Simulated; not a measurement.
C4H6BCl can be A, `C#CB(C)CCl`, or B, `B/C=C(\Cl)C=C`.

Gas-phase electronic energies from the program, PBE0-D4/def2-TZVP geometries. CCSD(T)/CBS adds triple-zeta CCSD(T) − MP2 to the extrapolated MP2 energy (def2 sets, frozen cores). DFT in def2-TZVPP. B3LYP here is the variant with VWN-RPA as its local correlation; programs differ in this. Each species was taken in one conformer, which may not be the lowest.

(1) Which isomer does CCSD(T)/CBS put lower? Give the gap. (An estimate is asked.)

(2) Give E(B) − E(A) in kJ/mol with PBE0-D4, HF/def2-TZVPP, PBE-D4, r2SCAN-D4, CCSD(T)/def2-TZVPP, B2PLYP, B3LYP. (Estimate.)

Largest T1 diagnostic: 0.012.

## Answers

(1) The calculation gave: A, by 36.0 kJ/mol.

(2) Computed: PBE0-D4 23.3, HF/def2-TZVPP 36.8, PBE-D4 18.7, r2SCAN-D4 24.3, CCSD(T)/def2-TZVPP 35.5, B2PLYP 33.0, B3LYP 25.9. None reverses the order clearly.

From PBE to PBE0 (25 % exact exchange), in def2-TZVPP and without D4, E(B) − E(A) moves by +4.2 kJ/mol. The D4 term adds −3.1 kJ/mol with B3LYP and −1.3 kJ/mol with PBE0; it sums over pairs of atoms, weighted by their polarisabilities, and B3LYP, whose exchange is more repulsive, gets the larger term.

Wall times of runs on species here (12 atoms): PBE-D4/def2-TZVPP single point (2 runs), 2.8 to 3.2 s each; CCSD(T)/def2-TZVPP single point (2 runs), 4 to 4.9 min each. They ran on 4 threads of Arm Neoverse V1 or Arm Neoverse V2. The hosts were shared, and the program was a development build.
